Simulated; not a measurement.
Compare A (`FCOB[SiH3]`) with its isomer B (`BO[SiH](C)F`).

Calculated with an electronic-structure code (gas phase, PBE0-D4/def2-TZVP geometries, no zero-point term in ΔE). CCSD(T)/CBS is the MP2 limit (def2-TZVPP, def2-QZVPP) plus CCSD(T) − MP2 in def2-TZVPP, frozen cores. Functionals use def2-TZVPP. B3LYP here is the variant with VWN-RPA as its local correlation; programs differ in this. One conformer a species, not always the lowest.

Question: Which is lower in electronic energy at CCSD(T)/CBS, and by how much? (An estimate is asked.)

Answer: The calculation gave: B, by 423.4 kJ/mol.

Question: Give E(B) − E(A) in kJ/mol with CCSD(T)/def2-TZVPP, PBE0-D4, B3LYP-D4, CCSD/def2-TZVPP, PBE-D4, B3LYP, MP2/def2-TZVPP. (Estimate.)

Answer: the program gave: CCSD(T)/def2-TZVPP -413.1, PBE0-D4 -394.5, B3LYP-D4 -408.3, CCSD/def2-TZVPP -417.7, PBE-D4 -378.7, B3LYP -408.5, MP2/def2-TZVPP -437.0. None reverses the order clearly.

Largest T1 diagnostic: 0.014.

From PBE to PBE0 (25 % exact exchange), in def2-TZVPP and without D4, E(B) − E(A) moves by −15.8 kJ/mol.

Wall times of runs on species here (11 atoms): PBE-D4/def2-TZVPP single point (2 runs), 1.9 to 2 s each; PBE0-D4/def2-TZVP vibrational analysis, 2.7 min. They ran on 4 threads of Arm Neoverse V2 or virtual AMD Turin. The hosts were shared, so the times are rough. The program was a development build.
